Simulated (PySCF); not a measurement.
Finite-field polarisability of Tc²⁺ (technetium, charge +2)

[Kr] 4d5, high-spin 6S determinant. All numbers are calculated (PySCF 2.14, scalar relativity through the core potential, in aug-cc-pVTZ-PP with ECP28MDF). Frozen: 4s2 4p6. Energy changes in a uniform field (μhartree):

| axis | F (au) | HF | MP2 | CCSD | CCSD(T) |
| --- | --- | --- | --- | --- | --- |
| x | 0.005 | -101.228 | -102.830 | -103.176 | -103.397 |
| x | 0.01 | -405.076 | -411.496 | -412.884 | -413.773 |

**Question.** Derive α along x at CCSD(T) from the two fields.

**Answer.** With ΔE = −αF²/2 − γF⁴/24, α = −(16 ΔE(F) − ΔE(2F))/(6F²) = 8.271 bohr³.

**Question.** And the mean polarisability at each level?

**Answer.** HF 8.097, MP2 8.225, CCSD 8.253, CCSD(T) 8.271 bohr³.
